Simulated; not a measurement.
Reactions of C3H3BS (`BC=C=C=S`).

Gas-phase electronic energies from the program, PBE0-D4/def2-TZVP geometries. CCSD(T)/CBS adds triple-zeta CCSD(T) − MP2 to the extrapolated MP2 energy (def2 sets, frozen cores). This one scheme is used for every species, atoms too. Functionals use def2-TZVPP. Open shells (•) are unrestricted, without spin–orbit coupling. Spin–orbit coupling would lower the free atoms: a little for B, C, S. def2 core potentials past Kr. Bonds to Ge, I are less sure, by a few kJ/mol each and by 10 to 20 or more in all where they break to atoms, as the def2 sets lack core-valence functions. Scalar relativity is left out up to krypton. Each species was taken in one conformer, which may not be the lowest.

```tsv
reaction	MP2/CBS(def2) (kJ/mol)	ωB97M-V (kJ/mol)
`BC=C=C=S` + `COC=O` → `BC(=O)OC` + `C=C=C=S`	23	18
`BC=C=C=S` + HI → `BI` + `C=C=C=S`	-59	-50
`BC=C=C=S` → B• + 3 C• + 3 H• + S•	3402	3330
`BC=C=C=S` + `[NH2][GeH3]` → `B[NH][GeH3]` + `C=C=C=S`	-127	-131
`BC=C=C=S` + `BNCC=C` → `BN(B)CC=C` + `C=C=C=S`	-81	-80
`BC=C=C=S` + `CB(N)N` → `BNB(C)N` + `C=C=C=S`	-110	-115
`BC=C=C=S` + H₂ → `C=C=C=S` + BH₃	13	6
`BC=C=C=S` + `F[SiH2]N[SiH3]` → `BN([SiH3])[SiH2]F` + `C=C=C=S`	-98	-100
```

**Question.** Give the CCSD(T)/CBS values in the same order. (Estimate.)

**Answer.** Computed: 19, -55, 3296, -127, -78, -112, 8, -98 kJ/mol.

Largest T1 diagnostic: 0.019, for `C=C=C=S`.

Wall-clock times of runs on species here (2 to 15 atoms): PBE0-D4/def2-TZVPP single point (16 runs), 0.05 to 4.5 s each on 2 to 4 threads; PBE0-D4/def2-TZVP vibrational analysis (15 runs), 0.15 s to 3.9 min each on 2 to 4 threads, plus one NVIDIA H100 GPU for one of the runs. They ran on various AMD EPYC, Arm Neoverse and Intel Xeon processors (where recorded). Some hosts and some GPUs were shared, so the times are rough. The program was a development build.
